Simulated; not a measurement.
`BBCCCl` + NH₃ → `BBN` + `CCCl`  (ligand exchange at a B–C bond)

Computed with an electronic-structure code on PBE0-D4/def2-TZVP structures; ΔE is electronic, products minus reactants. CCSD(T)/CBS is the MP2 limit (def2-TZVPP, def2-QZVPP) plus CCSD(T) − MP2 in def2-TZVPP, frozen cores. This one scheme is used for every species. DFT in def2-TZVPP. B3LYP here is the variant with VWN-RPA as its local correlation; programs differ in this. One conformer a species, not always the lowest.

`BBCCCl`:

```xyz
12

B     1.696   -0.992    0.528
B     0.402   -0.998   -0.477
C    -0.785    0.015   -0.597
C    -0.754    1.185    0.355
Cl   -2.152    2.281    0.133
H     2.737   -0.478    0.225
H     1.682   -1.555    1.588
H     0.363   -1.931   -1.243
H    -1.720   -0.550   -0.481
H    -0.818    0.367   -1.637
H    -0.788    0.859    1.395
H     0.137    1.797    0.211
```

NH₃:

Cartesian coordinates in Å:
```
N -0.022 -0.274 -0.061
H 0.775 -0.084 0.534
H 0.089 0.290 -0.895
H -0.843 0.068 0.422
```

`BBN`:

Cartesian coordinates in Å:
```
B 0.004 -0.757 1.187
B 0.201 -0.209 -0.372
N -0.189 1.004 -0.930
H 0.848 -0.609 2.028
H -0.942 -1.418 1.518
H 0.761 -0.982 -1.116
H -0.021 1.240 -1.893
H -0.662 1.731 -0.421
```

`CCCl`:

```xyz
8

C     0.574    0.549    0.075
C    -0.545   -0.461    0.085
Cl   -0.729   -1.249   -1.509
H     0.659    1.012    1.062
H     0.385    1.335   -0.658
H     1.526    0.075   -0.167
H    -1.506   -0.001    0.311
H    -0.364   -1.261    0.802
```

**Question.** Is it downhill or uphill in electronic energy at CCSD(T)/CBS, and by how much? (Best estimate.)

**Answer.** The program gave: Downhill: ΔE = -124.7 kJ/mol.

**Question.** What do these levels give: PBE-D4, ωB97M-V, B2PLYP, r2SCAN, B3LYP, HF/def2-TZVPP, MP2/def2-TZVPP, SCS-MP2/def2-TZVPP, CCSD/def2-TZVPP, CCSD(T)/def2-TZVPP, HF/def2-QZVPP, SCS-MP2/def2-QZVPP? (An estimate is asked.)

**Answer.** Computed: PBE-D4 -122.9, ωB97M-V -126.7, B2PLYP -131.9, r2SCAN -124.7, B3LYP -133.1, HF/def2-TZVPP -134.4, MP2/def2-TZVPP -128.0, SCS-MP2/def2-TZVPP -130.0, CCSD/def2-TZVPP -127.8, CCSD(T)/def2-TZVPP -127.3, HF/def2-QZVPP -134.1, SCS-MP2/def2-QZVPP -128.6 kJ/mol.

Largest T1 diagnostic among the species: 0.013.

The D4 term adds +4.8 kJ/mol with B3LYP and +3.0 kJ/mol with PBE0; it sums over pairs of atoms, weighted by their polarisabilities, and B3LYP, whose exchange is more repulsive, gets the larger term. In def2-TZVPP, CCSD(T) changes the Hartree–Fock value by +7.2 kJ/mol (the triples alone add +0.5 kJ/mol) and MP2 changes it by +6.4 kJ/mol.

Wall times of runs on species here (4 to 12 atoms): PBE-D4/def2-TZVPP single point (4 runs), 1.1 to 2.5 s each on 2 to 4 threads; B97M-V/def2-TZVPP single point (3 runs), 1.2 to 7.5 s each on 2 threads; wB97M-V/def2-TZVPP single point (4 runs), 1.9 to 11 s each on 2 to 4 threads; MP2/def2-QZVPP single point (3 runs), 10 to 23 s each on 2 to 4 threads; PBE0-D4/def2-TZVP relaxation (4 runs), 2.4 to 47 s each on 2 to 4 threads; PBE0-D4/def2-TZVP vibrational analysis (3 runs), 7.5 to 66 s each on 2 threads. They ran on AMD EPYC 7R13 or Arm Neoverse V1. The hosts were shared with other jobs. The program was a development build.
